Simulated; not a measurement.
The multiplicity was assumed; other spin states weren't computed.

Computed with r2SCAN-D4/def2-SVP. No frequencies were computed at this level.

Input:
```yaml
crystal:
  periodic: [false, false, false]
  atoms:
    - { symbol: Zn, position_ang: [-0.001268, -0.002832, 1.246532] }
    - { symbol: Zn, position_ang: [-0.000759, -0.001627, -1.246795] }
    - { symbol: O, position_ang: [1.892545, -0.00389, 0.544343] }
    - { symbol: O, position_ang: [1.80659, 0.000899, -1.682274] }
    - { symbol: C, position_ang: [2.400616, 0.000017, -0.583264] }
    - { symbol: H, position_ang: [3.5083, 0.005526, -0.639561] }
    - { symbol: O, position_ang: [0.003404, 1.80421, 1.683506] }
    - { symbol: O, position_ang: [0.001647, 1.892508, -0.543038] }
    - { symbol: C, position_ang: [0.004036, 2.399369, 0.5851] }
    - { symbol: H, position_ang: [0.006917, 3.506997, 0.642591] }
    - { symbol: O, position_ang: [-1.894988, 0.000695, 0.550138] }
    - { symbol: O, position_ang: [-1.809683, 0.004732, -1.676801] }
    - { symbol: C, position_ang: [-2.403052, 0.005435, -0.577553] }
    - { symbol: H, position_ang: [-3.510821, 0.011132, -0.633396] }
    - { symbol: O, position_ang: [-0.000521, -1.812004, 1.675652] }
    - { symbol: O, position_ang: [-0.002704, -1.894786, -0.551323] }
    - { symbol: C, position_ang: [-0.001048, -2.404226, 0.575809] }
    - { symbol: H, position_ang: [0.00079, -3.512054, 0.630336] }
basis:
  gaussian: { orbitals: def2-svp }
hamiltonian:
  xc: r2scan
  dispersion: d4
relax:
  max_steps: 150
```

Output:

```
Functional definition: r2SCAN
2724 factors; their error is unknown
mean field evaluation 1: about -117374.0522 eV, gradient 1.1e2 eV
mean field evaluation 2: about -117339.7783 eV, gradient 1.8e2 eV
mean field evaluation 4: about -117395.1487 eV, gradient 6.7e0 eV
mean field evaluation 8: about -117395.2502 eV, gradient 3.8e-1 eV
mean field evaluation 16: about -117395.1300 eV, gradient 8.2e-4 eV
mean field -117395.12999741 eV, -4314.1914541278 hartree, gradient 2.9e-5 eV, S^2 0.000000; 0 other end points of the search recorded, 0 dependent functions left out
reference -117395.13001986 eV, -4314.1914549527 hartree; 76, 76 occupied and 174, 174 virtual orbitals, 2724 factors
relax step   1: F+E_penalty+E_count = -117395.34003776 eV  Δ(F+E_penalty+E_count) = +0.000e0 eV  max|allowed force component| = 1.857e0 eV/Å  Δτ_max = 0.0000 Å  (32 SCF iters, accepted)
these checks for a lower state are left out or cut short: starts, cluster_reference, orbital_swaps, neighbouring_geometries, increment
2724 factors; their error is unknown
mean field -117395.52957616 eV, -4314.2061383760 hartree, gradient 2.4e-5 eV, S^2 0.000000; 0 other end points of the search recorded, 0 dependent functions left out
reference -117395.52959872 eV, -4314.2061392049 hartree; 76, 76 occupied and 174, 174 virtual orbitals, 2724 factors
relax step   2: F+E_penalty+E_count = -117395.73640287 eV  Δ(F+E_penalty+E_count) = -3.964e-1 eV  max|allowed force component| = 6.021e-1 eV/Å  Δτ_max = 0.0501 Å  (33 SCF iters, accepted)
these checks for a lower state are left out or cut short: starts, cluster_reference, orbital_swaps, neighbouring_geometries, increment
2724 factors; their error is unknown
mean field evaluation 32: about -117395.6229 eV, gradient 6.2e-4 eV
mean field -117395.62290601 eV, -4314.2095681848 hartree, gradient 2.0e-5 eV, S^2 0.000000; 0 other end points of the search recorded, 0 dependent functions left out
reference -117395.62292865 eV, -4314.2095690166 hartree; 76, 76 occupied and 174, 174 virtual orbitals, 2724 factors
relax step   3: F+E_penalty+E_count = -117395.82727910 eV  Δ(F+E_penalty+E_count) = -9.088e-2 eV  max|allowed force component| = 6.077e-1 eV/Å  Δτ_max = 0.0521 Å  (33 SCF iters, accepted)
these checks for a lower state are left out or cut short: starts, cluster_reference, orbital_swaps, neighbouring_geometries, increment
2724 factors; their error is unknown
mean field -117395.63492426 eV, -4314.2100098474 hartree, gradient 1.4e-5 eV, S^2 0.000000; 0 other end points of the search recorded, 0 dependent functions left out
reference -117395.63494690 eV, -4314.2100106793 hartree; 76, 76 occupied and 174, 174 virtual orbitals, 2724 factors
relax step   4: F+E_penalty+E_count = -117395.83954934 eV  Δ(F+E_penalty+E_count) = -1.227e-2 eV  max|allowed force component| = 8.117e-2 eV/Å  Δτ_max = 0.0337 Å  (34 SCF iters, accepted)
these checks for a lower state are left out or cut short: starts, cluster_reference, orbital_swaps, neighbouring_geometries, increment
2724 factors; their error is unknown
mean field -117395.63652738 eV, -4314.2100687608 hartree, gradient 1.5e-5 eV, S^2 0.000000; 0 other end points of the search recorded, 0 dependent functions left out
reference -117395.63655003 eV, -4314.2100695931 hartree; 76, 76 occupied and 174, 174 virtual orbitals, 2724 factors
relax step   5: F+E_penalty+E_count = -117395.84090520 eV  Δ(F+E_penalty+E_count) = -1.356e-3 eV  max|allowed force component| = 4.170e-2 eV/Å  Δτ_max = 0.0077 Å  (34 SCF iters, accepted)
these checks for a lower state are left out or cut short: starts, cluster_reference, orbital_swaps, neighbouring_geometries, increment
2724 factors; their error is unknown
mean field -117395.63667867 eV, -4314.2100743205 hartree, gradient 1.9e-5 eV, S^2 0.000000; 0 other end points of the search recorded, 0 dependent functions left out
reference -117395.63670132 eV, -4314.2100751529 hartree; 76, 76 occupied and 174, 174 virtual orbitals, 2724 factors
relax step   6: F+E_penalty+E_count = -117395.84125707 eV  Δ(F+E_penalty+E_count) = -3.519e-4 eV  max|allowed force component| = 9.984e-3 eV/Å  Δτ_max = 0.0070 Å  (34 SCF iters, accepted)
2724 factors; their error is unknown
mean field evaluation 64: about -117395.7450 eV, gradient 3.6e-1 eV
mean field -117395.63667867 eV, -4314.2100743205 hartree, gradient 1.9e-5 eV, S^2 0.000000; 1 other end points of the search recorded, 0 dependent functions left out
reference -117395.63670132 eV, -4314.2100751529 hartree; 76, 76 occupied and 174, 174 virtual orbitals, 2724 factors
Total energy: -117395.84127972 eV, -4314.2175932704 hartree
Atom 0 at     0.001028    -0.002715     1.341460 Å, force     0.000473    -0.000306    -0.000150 eV/Å
Atom 1 at    -0.001429     0.001883    -1.341505 Å, force    -0.000131     0.000732     0.000236 eV/Å
Atom 2 at     1.916937    -0.003013     0.536169 Å, force     0.003123     0.000129    -0.001210 eV/Å
Atom 3 at     1.900338     0.001646    -1.711124 Å, force     0.009740     0.000013    -0.001301 eV/Å
Atom 4 at     2.480841    -0.000771    -0.584051 Å, force    -0.001113    -0.000413    -0.000007 eV/Å
Atom 5 at     3.591812    -0.000893    -0.604688 Å, force    -0.002231    -0.000214    -0.001092 eV/Å
Atom 6 at     0.003855     1.898687     1.712934 Å, force    -0.000218     0.009984     0.001172 eV/Å
Atom 7 at     0.001284     1.917107    -0.534330 Å, force     0.000011     0.003269     0.000883 eV/Å
Atom 8 at     0.003342     2.480122     0.586332 Å, force     0.000080    -0.001132     0.000342 eV/Å
Atom 9 at     0.004905     3.591074     0.607871 Å, force    -0.000158    -0.002256     0.001091 eV/Å
Atom 10 at    -1.916351     0.000740     0.540457 Å, force    -0.003158     0.000052    -0.001518 eV/Å
Atom 11 at    -1.904005     0.005300    -1.706892 Å, force    -0.009892    -0.000078    -0.001364 eV/Å
Atom 12 at    -2.482343     0.003938    -0.578719 Å, force     0.001177    -0.000010     0.000080 eV/Å
Atom 13 at    -3.593351     0.005800    -0.597241 Å, force     0.002296    -0.000222    -0.001033 eV/Å
Atom 14 at    -0.000062    -1.905634     1.705104 Å, force    -0.000097    -0.009899     0.001340 eV/Å
Atom 15 at    -0.002592    -1.916099    -0.542263 Å, force     0.000101    -0.003219     0.001706 eV/Å
Atom 16 at    -0.001737    -2.483023     0.576453 Å, force     0.000150     0.001241    -0.000244 eV/Å
Atom 17 at    -0.002472    -3.594047     0.594035 Å, force    -0.000153     0.002331     0.001070 eV/Å
Dipole moment:    -0.000052    -0.000074    -0.000056 e Å
```

Cost: very roughly 5 core-minutes.
